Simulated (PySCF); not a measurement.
Isomers of C2H12GeOSi2 side by side.

PySCF, B3LYP/def2-SVPD, density fitting, gas phase; each molecule at its own PBE0-D3(BJ)/def2-SVP geometry, one conformer. Singlet excitations by full TDDFT with frozen cores, triplets by Tamm–Dancoff TDDFT and ionisation energies by ΔSCF, from the lowest of the holes tried. 

Torsions of the conformers computed, which needn't be the lowest (atom-mapped SMILES):
- `[CH3:1][CH2:2][O:3][Si@H:4]([SiH3:5])[GeH3:6]`: C1–C2–O3–Si4 -174°, C2–O3–Si4–Si5 -58°
- `[CH3:1][O:2][Si@@H:3]([GeH3:4])[CH2:5][SiH3:6]`: C1–O2–Si3–Ge4 172°, O2–Si3–C5–Si6 -45°
- `[CH3:1][O:2][Si@@H:3]([SiH3:4])[GeH2:5][CH3:6]`: C1–O2–Si3–Si4 59°, O2–Si3–Ge5–C6 -51°
- `[CH3:1][Si@@H:2]([GeH3:3])[CH2:4][SiH2:5][OH:6]`: C1–Si2–C4–Si5 -49°, Si2–C4–Si5–O6 69°, H–O6–Si5–C4 -68°
- `[CH3:1][CH2:2][O:3][SiH2:4][SiH2:5][GeH3:6]`: C1–C2–O3–Si4 -178°, C2–O3–Si4–Si5 -178°, O3–Si4–Si5–Ge6 -4°
- `[CH3:1][C@@H:2]([SiH3:3])[SiH2:4][O:5][GeH3:6]`: C1–C2–Si4–O5 -59°, C2–Si4–O5–Ge6 -86°
- `[CH3:1][CH2:2][O:3][GeH2:4][SiH2:5][SiH3:6]`: C1–C2–O3–Ge4 -179°, C2–O3–Ge4–Si5 -179°, O3–Ge4–Si5–Si6 -4°

Reference: `CCO[Si@H]([SiH3])[GeH3]`, with HOMO energy -7.30 eV, LUMO energy -0.64 eV, lowest singlet excitation 5.70 eV, lowest triplet excitation 5.15 eV, mean polarisability 125.4 au, dipole moment 1.18 D and vertical ionisation energy 9.14 eV.

Changes against it:

```json
{"molecule": "C[Si@@H]([GeH3])C[SiH2]O", "Δ electronic energy (kcal/mol)": "-23.8", "Δ HOMO energy (eV)": "-0.39", "Δ LUMO energy (eV)": "+0.32", "Δ lowest singlet excitation (eV)": "+0.88", "Δ lowest triplet excitation (eV)": "+1.07", "Δ mean polarisability (au)": "-8.5", "Δ dipole moment (D)": "+0.05", "Δ vertical ionisation energy (eV)": "+0.54"}
{"molecule": "CCO[SiH2][SiH2][GeH3]", "Δ electronic energy (kcal/mol)": "-0.9", "Δ HOMO energy (eV)": "-0.24", "Δ LUMO energy (eV)": "-0.09", "Δ lowest singlet excitation (eV)": "+0.32", "Δ lowest triplet excitation (eV)": "+0.22", "Δ mean polarisability (au)": "-1.2", "Δ dipole moment (D)": "+0.08", "Δ vertical ionisation energy (eV)": "+0.29"}
{"molecule": "C[C@@H]([SiH3])[SiH2][O][GeH3]", "Δ electronic energy (kcal/mol)": "-16.1", "Δ HOMO energy (eV)": "-0.39", "Δ LUMO energy (eV)": "+0.18", "Δ lowest singlet excitation (eV)": "+0.59", "Δ lowest triplet excitation (eV)": "+0.92", "Δ mean polarisability (au)": "-13.2", "Δ dipole moment (D)": "-0.76", "Δ vertical ionisation energy (eV)": "+0.39"}
{"molecule": "CC[O][GeH2][SiH2][SiH3]", "Δ electronic energy (kcal/mol)": "+10.9", "Δ HOMO energy (eV)": "-0.16", "Δ LUMO energy (eV)": "-0.06", "Δ lowest singlet excitation (eV)": "+0.07", "Δ lowest triplet excitation (eV)": "+0.36", "Δ mean polarisability (au)": "-0.6", "Δ dipole moment (D)": "-0.26", "Δ vertical ionisation energy (eV)": "+0.23"}
```

Rows whose labels were lost:

```tsv
row	Δ electronic energy (kcal/mol)	Δ HOMO energy (eV)	Δ LUMO energy (eV)	Δ lowest singlet excitation (eV)	Δ lowest triplet excitation (eV)	Δ mean polarisability (au)	Δ dipole moment (D)	Δ vertical ionisation energy (eV)
P	-0.9	+0.12	+0.06	-0.08	-0.07	-1.4	-0.38	-0.12
Q	-4.1	-0.34	+0.46	+0.82	+0.87	-7.3	+0.57	+0.36
```

Question: Which row belongs to which of `CO[Si@@H]([GeH3])C[SiH3]` and `CO[Si@@H]([SiH3])[GeH2][CH3]`?

Answer: P = `CO[Si@@H]([SiH3])[GeH2][CH3]` and Q = `CO[Si@@H]([GeH3])C[SiH3]`. P and Q are told apart most clearly by the lowest triplet excitation (-0.07 against +0.87 eV).

Time and hardware: 7 timed runs behind this (TDDFT B3LYP/def2-SVPD; inputs of 18 atoms) took 4 to 11 min of wall time each (median 6.4 min), on one thread of various Arm Neoverse processors. The hosts were shared with other jobs.
